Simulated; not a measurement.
A set of 12 reactions (carbene extrusion), with CCSD(T)/CBS values in kJ/mol:

```json
{"reaction": "`OC/C=C(/S)Cl` → `[CH2]` (triplet) + `O/C=C(/S)Cl`", "ΔE": "405.2"}
{"reaction": "`CO[SiH](O)O` → `[CH2]` (triplet) + `O[SiH](O)O`", "ΔE": "378.0"}
{"reaction": "`C[CH]1[SiH2][GeH2]1` → `[CH2]1[SiH2][GeH2]1` + `[CH2]` (triplet)", "ΔE": "428.1"}
{"reaction": "`BCBC` → `BBC` + `[CH2]` (triplet)", "ΔE": "512.5"}
{"reaction": "`F[CH2][InH][I]` → `[CH]F` + `[InH2][I]`", "ΔE": "368.4"}
{"reaction": "`C#CCOCC` → `C#COCC` + `[CH2]` (triplet)", "ΔE": "458.0"}
{"reaction": "`C=C(C)C(=O)O` → `[CH2]` (triplet) + `C=CC(=O)O`", "ΔE": "448.2"}
{"reaction": "`OB([SiH3])OCF` → `[CH]F` + `OB(O)[SiH3]`", "ΔE": "351.3"}
{"reaction": "`C/C(O)=C/Cl` → `[CH2]` (triplet) + `O/C=C\\Cl`", "ΔE": "459.5"}
{"reaction": "`C[SiH2]F` → `[CH2]` (triplet) + `F[SiH3]`", "ΔE": "486.5"}
{"reaction": "`C[Si](C)(F)F` → `C[SiH](F)F` + `[CH2]` (triplet)", "ΔE": "490.4"}
{"reaction": "`CC=C([SiH3])[SiH3]` → `C=C([SiH3])[SiH3]` + `[CH2]` (triplet)", "ΔE": "446.5"}
```

Calculated with an electronic-structure code (gas phase, PBE0-D4/def2-TZVP geometries, no zero-point term in ΔE). CBS: MP2 limit from def2 TZ/QZ plus the TZ coupled-cluster correction, frozen cores. This one scheme is used for every species. Double bonds are as drawn, so ΔE can hold a change between cis and trans. Functionals use def2-TZVPP. B3LYP here is the variant with VWN-RPA as its local correlation; programs differ in this. Triplets are unrestricted, without spin–orbit coupling. Elements past krypton have def2 core potentials. For Ge, I, In outer-core shells are correlated without core-valence functions, which leaves a few kJ/mol of doubt a bond. Scalar relativity is left out up to krypton. One conformer a species, not always the lowest.

Problem. Give the mean, mean absolute and largest difference (level minus CCSD(T)/CBS, kJ/mol) for: PBE-D4, PBE0-D4, ωB97X-V, B2PLYP, r2SCAN, PBE0, B3LYP, HF/def2-TZVPP, CCSD/def2-TZVPP, CCSD(T)/def2-TZVPP, MP2/def2-QZVPP, SCS-MP2/def2-QZVPP, HF/CBS(def2), CCSD/CBS(def2). (Best estimate.)

Solution. The program gave:
```tsv
level	mean	mean absolute	largest
PBE-D4	6.8	8.2	17.0
PBE0-D4	1.0	6.8	25.2
ωB97X-V	8.9	9.0	16.7
B2PLYP	-8.8	9.1	-13.8
r2SCAN	-17.2	23.9	-33.3
PBE0	-4.7	10.4	19.4
B3LYP	-17.0	17.0	-23.4
HF/def2-TZVPP	-131.8	131.8	-153.6
CCSD/def2-TZVPP	-20.3	20.3	-24.3
CCSD(T)/def2-TZVPP	-10.3	10.3	-12.9
MP2/def2-QZVPP	11.4	11.4	26.8
SCS-MP2/def2-QZVPP	9.3	9.3	11.9
HF/CBS(def2)	-131.9	131.9	-153.9
CCSD/CBS(def2)	-10.1	10.1	-12.7
```

The largest T1 diagnostic in the set is 0.018, for `[CH]F` (customary mark 0.02).

CCSD(T)/CBS is a level of theory with its own doubt, and the functionals carry their triple-zeta basis error, so these figures describe this set and don't rank the functionals.

Wall-clock times of runs on species here (3 to 15 atoms): PBE-D4/def2-TZVPP single point (26 runs), 0.5 to 3.9 s each on 2 to 4 threads; PBE0-D4/def2-TZVPP single point (26 runs), 0.5 to 4.9 s each on 2 to 4 threads; CCSD(T)/def2-QZVPP single point (3 runs), 5.5 to 13 s each on 2 threads; PBE0-D4/def2-TZVP relaxation (26 runs), 2.4 s to 1.9 min each on 2 to 4 threads; CCSD(T)/def2-TZVPP single point (26 runs), 1 s to 21 min each on 2 to 4 threads, plus one NVIDIA H100 GPU for 2 of the runs; PBE0-D4/def2-TZVP vibrational analysis (20 runs), 1.9 s to 3.3 min each on 2 to 4 threads. They ran on various AMD EPYC, Arm Neoverse and Intel Xeon processors (where recorded). Some hosts and some GPUs were shared, so the times are rough. The program was a development build.
